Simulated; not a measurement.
# Molecular dynamics of CH9FOSi3

The input (input.yaml):

```yaml
crystal:
  periodic: [false, false, false]
  atoms:
    - { symbol: C, position_ang: [-0.935951, -1.693672, 0.674294] }
    - { symbol: Si, position_ang: [0.89199, -1.610087, 0.214499] }
    - { symbol: Si, position_ang: [1.3644, 0.576608, -0.087373] }
    - { symbol: Si, position_ang: [-0.508565, 1.59576, -0.909933] }
    - { symbol: O, position_ang: [-0.857257, 3.186264, -0.325291] }
    - { symbol: F, position_ang: [-1.848075, 0.642393, -0.558863] }
    - { symbol: H, position_ang: [-1.463404, -0.834717, 0.179431] }
    - { symbol: H, position_ang: [-1.075713, -1.598165, 1.763349] }
    - { symbol: H, position_ang: [-1.401188, -2.640433, 0.357842] }
    - { symbol: H, position_ang: [1.118185, -2.334989, -1.029584] }
    - { symbol: H, position_ang: [1.731824, -2.228509, 1.233759] }
    - { symbol: H, position_ang: [1.722323, 1.212179, 1.175342] }
    - { symbol: H, position_ang: [2.482652, 0.800509, -0.994588] }
    - { symbol: H, position_ang: [-0.483027, 1.779474, -2.364484] }
    - { symbol: H, position_ang: [-0.759994, 3.096583, 0.700899] }
basis:
  gaussian: { orbitals: STO-3G }
hamiltonian:
  xc: pbe
  dispersion: d4
md:
  timestep: 0.5
  n_steps: 553
  ensemble: nvt_nose_hoover
  temperature: 50.0
  initial_velocities: maxwell_boltzmann
  seed: 676566
  nose_hoover: { tau: 50.0, chain_length: 5 }
  temperature_schedule:
    - { n_steps: 138, end_temperature: 50.0 }
    - { n_steps: 414, end_temperature: 100.0 }
scf:
  lower_state_search: "off"
```

Launched with:

```bash
$ dft run input.yaml --threads 1 --pin off --max-ram 2048MiB --backend cpu --events-out ev --progress --plain --runs-dir out
```

It starts from a relaxed structure.

Output, in part (step lines, the closing report, with atoms numbered from 0):

```
md step     0: t =     0.00 fs  T =    50.0 K (target 50.0 K)  F+E_penalty+E_count = -29208.12538088 eV  E_kin = 0.084019 eV  conserved = -29208.04136188 eV  (14 SCF iters)
md step     1: t =     0.50 fs  T =    48.2 K (target 50.0 K)  F+E_penalty+E_count = -29208.12236012 eV  E_kin = 0.081061 eV  conserved = -29208.04129909 eV  (12 SCF iters)
md step     2: t =     1.00 fs  T =    43.5 K (target 50.0 K)  F+E_penalty+E_count = -29208.11432623 eV  E_kin = 0.073180 eV  conserved = -29208.04114721 eV  (12 SCF iters)
md step     3: t =     1.50 fs  T =    37.3 K (target 50.0 K)  F+E_penalty+E_count = -29208.10363704 eV  E_kin = 0.062680 eV  conserved = -29208.04095992 eV  (12 SCF iters)
md step     4: t =     2.00 fs  T =    31.2 K (target 50.0 K)  F+E_penalty+E_count = -29208.09321311 eV  E_kin = 0.052422 eV  conserved = -29208.04079875 eV  (13 SCF iters)
md step     5: t =     2.50 fs  T =    26.7 K (target 50.0 K)  F+E_penalty+E_count = -29208.08558352 eV  E_kin = 0.044888 eV  conserved = -29208.04071110 eV  (13 SCF iters)
md step     6: t =     3.00 fs  T =    24.7 K (target 50.0 K)  F+E_penalty+E_count = -29208.08212844 eV  E_kin = 0.041436 eV  conserved = -29208.04071928 eV  (13 SCF iters)
md step     7: t =     3.50 fs  T =    25.0 K (target 50.0 K)  F+E_penalty+E_count = -29208.08272553 eV  E_kin = 0.041953 eV  conserved = -29208.04081421 eV  (13 SCF iters)
[... lines left out ...]
md step   550: t =   275.00 fs  T =   104.8 K (target 99.7 K)  F+E_penalty+E_count = -29208.01102171 eV  E_kin = 0.176065 eV  conserved = -29208.04008654 eV  (13 SCF iters)
md step   551: t =   275.50 fs  T =   106.2 K (target 99.8 K)  F+E_penalty+E_count = -29208.01272890 eV  E_kin = 0.178450 eV  conserved = -29208.04013852 eV  (13 SCF iters)
md step   552: t =   276.00 fs  T =   107.0 K (target 99.9 K)  F+E_penalty+E_count = -29208.01347401 eV  E_kin = 0.179791 eV  conserved = -29208.04027101 eV  (13 SCF iters)
md step   553: t =   276.50 fs  T =   106.0 K (target 100.0 K)  F+E_penalty+E_count = -29208.01119277 eV  E_kin = 0.178078 eV  conserved = -29208.04042197 eV  (13 SCF iters)
Total energy: -29208.01122021 eV, -1073.3746144418 hartree
Atom 0 at    -0.961719    -1.587964     0.787391 Å, force     0.011874     0.251315    -1.044492 eV/Å
Atom 1 at     0.855403    -1.574632     0.254192 Å, force     0.314460     0.032664     0.900619 eV/Å
Atom 2 at     1.376144     0.563020    -0.187752 Å, force     0.175964    -0.019517    -0.665728 eV/Å
Atom 3 at    -0.500585     1.616445    -0.931532 Å, force     0.442687     0.201373     0.063458 eV/Å
Atom 4 at    -0.880348     3.081847    -0.099487 Å, force    -0.157124     0.298785    -0.284572 eV/Å
Atom 5 at    -1.779768     0.581673    -0.729234 Å, force    -0.660832    -0.367668     0.194920 eV/Å
Atom 6 at    -1.467157    -0.706126     0.280026 Å, force     0.136429    -0.538311    -0.142166 eV/Å
Atom 7 at    -1.060699    -1.417617     1.854023 Å, force    -0.065475    -0.237672     0.742830 eV/Å
Atom 8 at    -1.454788    -2.537392     0.486079 Å, force     0.035731     0.403124     0.315342 eV/Å
Atom 9 at     1.069961    -2.434100    -0.876479 Å, force     0.013391    -0.286112    -0.447173 eV/Å
Atom 10 at     1.753928    -2.046189     1.327912 Å, force    -0.346664     0.002978    -0.299129 eV/Å
Atom 11 at     1.720994     1.176692     1.061541 Å, force     0.196905     0.326629     0.503190 eV/Å
Atom 12 at     2.521909     0.782729    -1.084965 Å, force    -0.295125    -0.122386     0.172401 eV/Å
Atom 13 at    -0.514819     1.941920    -2.359584 Å, force     0.093013     0.252483     0.030457 eV/Å
Atom 14 at    -0.841735     2.848568     0.905514 Å, force     0.104766    -0.197686    -0.039958 eV/Å
Dipole moment:     0.125713     0.003546     0.069741 e Å
```

The steps, from the saved trajectory:

```json
{"time (fs)": "0.0", "T (K)": "50", "potential energy less start (eV)": "0.000", "conserved less start (meV/atom)": "0.00"}
{"time (fs)": "9.0", "T (K)": "28", "potential energy less start (eV)": "0.037", "conserved less start (meV/atom)": "0.02"}
{"time (fs)": "18.0", "T (K)": "26", "potential energy less start (eV)": "0.044", "conserved less start (meV/atom)": "0.03"}
{"time (fs)": "27.0", "T (K)": "19", "potential energy less start (eV)": "0.058", "conserved less start (meV/atom)": "0.04"}
{"time (fs)": "36.0", "T (K)": "21", "potential energy less start (eV)": "0.060", "conserved less start (meV/atom)": "0.04"}
{"time (fs)": "45.0", "T (K)": "31", "potential energy less start (eV)": "0.050", "conserved less start (meV/atom)": "0.02"}
{"time (fs)": "54.0", "T (K)": "24", "potential energy less start (eV)": "0.067", "conserved less start (meV/atom)": "0.03"}
{"time (fs)": "63.0", "T (K)": "35", "potential energy less start (eV)": "0.056", "conserved less start (meV/atom)": "0.03"}
{"time (fs)": "72.0", "T (K)": "28", "potential energy less start (eV)": "0.072", "conserved less start (meV/atom)": "0.04"}
{"time (fs)": "81.0", "T (K)": "38", "potential energy less start (eV)": "0.059", "conserved less start (meV/atom)": "0.04"}
{"time (fs)": "90.0", "T (K)": "39", "potential energy less start (eV)": "0.062", "conserved less start (meV/atom)": "0.04"}
{"time (fs)": "99.0", "T (K)": "43", "potential energy less start (eV)": "0.059", "conserved less start (meV/atom)": "0.05"}
{"time (fs)": "108.0", "T (K)": "57", "potential energy less start (eV)": "0.042", "conserved less start (meV/atom)": "0.02"}
{"time (fs)": "117.0", "T (K)": "53", "potential energy less start (eV)": "0.055", "conserved less start (meV/atom)": "0.02"}
{"time (fs)": "126.0", "T (K)": "51", "potential energy less start (eV)": "0.064", "conserved less start (meV/atom)": "0.03"}
{"time (fs)": "135.0", "T (K)": "45", "potential energy less start (eV)": "0.081", "conserved less start (meV/atom)": "0.04"}
{"time (fs)": "144.0", "T (K)": "42", "potential energy less start (eV)": "0.096", "conserved less start (meV/atom)": "0.08"}
{"time (fs)": "153.0", "T (K)": "38", "potential energy less start (eV)": "0.111", "conserved less start (meV/atom)": "0.08"}
{"time (fs)": "162.0", "T (K)": "32", "potential energy less start (eV)": "0.128", "conserved less start (meV/atom)": "0.08"}
{"time (fs)": "171.0", "T (K)": "44", "potential energy less start (eV)": "0.115", "conserved less start (meV/atom)": "0.05"}
{"time (fs)": "180.0", "T (K)": "67", "potential energy less start (eV)": "0.083", "conserved less start (meV/atom)": "0.04"}
{"time (fs)": "189.0", "T (K)": "75", "potential energy less start (eV)": "0.078", "conserved less start (meV/atom)": "0.04"}
{"time (fs)": "198.0", "T (K)": "70", "potential energy less start (eV)": "0.094", "conserved less start (meV/atom)": "0.06"}
{"time (fs)": "207.0", "T (K)": "58", "potential energy less start (eV)": "0.121", "conserved less start (meV/atom)": "0.09"}
{"time (fs)": "216.0", "T (K)": "84", "potential energy less start (eV)": "0.085", "conserved less start (meV/atom)": "0.06"}
{"time (fs)": "225.0", "T (K)": "88", "potential energy less start (eV)": "0.088", "conserved less start (meV/atom)": "0.05"}
{"time (fs)": "234.0", "T (K)": "88", "potential energy less start (eV)": "0.097", "conserved less start (meV/atom)": "0.05"}
{"time (fs)": "243.0", "T (K)": "89", "potential energy less start (eV)": "0.106", "conserved less start (meV/atom)": "0.06"}
{"time (fs)": "252.0", "T (K)": "56", "potential energy less start (eV)": "0.170", "conserved less start (meV/atom)": "0.09"}
{"time (fs)": "261.0", "T (K)": "64", "potential energy less start (eV)": "0.166", "conserved less start (meV/atom)": "0.08"}
{"time (fs)": "270.0", "T (K)": "45", "potential energy less start (eV)": "0.210", "conserved less start (meV/atom)": "0.13"}
```

The run went to its last step. The conserved energy stayed within 0.13 meV per atom of its start (net change 0.063 meV per atom), so the integration is sound. The schedule's set-point averaged 83 K over the second half and the system 66 K, so it lags behind the ramp. A run of 0.28 ps of so small a system gives no equilibrium averages. Limits of this set-up: minimal basis.

The same pairs are bonded in the first frame and the last. Pairs count as bonded within 1.25 times the sum of covalent radii (0.12 Å more for H–H).

Last frame:

```xyz
15
Properties=species:S:1:pos:R:3
C -0.962 -1.588 0.787
Si 0.855 -1.575 0.254
Si 1.376 0.563 -0.188
Si -0.501 1.616 -0.931
O -0.880 3.082 -0.100
F -1.780 0.582 -0.729
H -1.467 -0.706 0.280
H -1.061 -1.418 1.854
H -1.455 -2.537 0.486
H 1.070 -2.434 -0.876
H 1.754 -2.046 1.328
H 1.721 1.177 1.062
H 2.522 0.783 -1.085
H -0.515 1.942 -2.360
H -0.842 2.849 0.905
```

Time of the run: 19 min on 1 thread of Intel(R) Xeon(R) Platinum 8488C (Sapphire Rapids) (shared host), peak memory 0.11 GiB.
